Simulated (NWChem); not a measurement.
|  | SMILES | formula | geometry optimised at |
|---|---|---|---|
| A | F/C=C(\F)I | C2HF2I | PBE0/def2-SVP |
| B | F/C=C\F | C2H2F2 | PBE0/def2-SVP |
| C | F/C=C(\F)Br | C2HBrF2 | PBE0/def2-SVP |
| D | F/C=C(\F)Cl | C2HClF2 | PBE0/def2-SVP |

**Question.** Rank by lowest singlet excitation energy, lowest first, as NWChem gives it at PBE/def2-SVPD, TDA; def2 core potentials past Kr.

**Answer.** A (4.01 eV), C (4.90 eV), D (5.63 eV), B (6.18 eV)
